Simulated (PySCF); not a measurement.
**Relaxation of octet BkH4**

Computed with PySCF, UB3LYP, basis Bk Stuttgart RSC 1997 with ECP60, H def2-SVP (scalar-relativistic core potentials, no spin–orbit coupling, density fitting). A (50,194) grid was used.

A hand-made see-saw start, of C2v symmetry, held to at least that symmetry:

```xyz
5
charge 0 multiplicity 8, angstrom
Bk    0.0000    0.0000   -0.0113
H     0.0000    1.9924    0.1630
H     0.0000   -1.9924    0.1630
H     1.5760    0.0000    1.2200
H    -1.5760    0.0000    1.2200
```

Question: What does it relax to?

Answer: It ends at Td with Bk–H 1.956 Å (×4); H–Bk–H 109.5° (×6) (after a last refinement on a finer grid). A frequency run shows a minimum.

Question: How much energy is released, and in how many steps?

Answer: 46.8 kJ/mol in 14 steps.

Open d and f shells are described by one determinant, and the ground state may have another occupation or spin. The pruned grid is coarse for the open f shell: energies are uncertain by about 2 kJ/mol and soft modes are noisy. No spin–orbit coupling is included, which matters more the heavier the element.

Time and hardware: of two timed runs behind this (inputs of 5 atoms), the shorter needed 51 s of wall time and the longer 1.8 min, on 8 threads (processor not recorded).
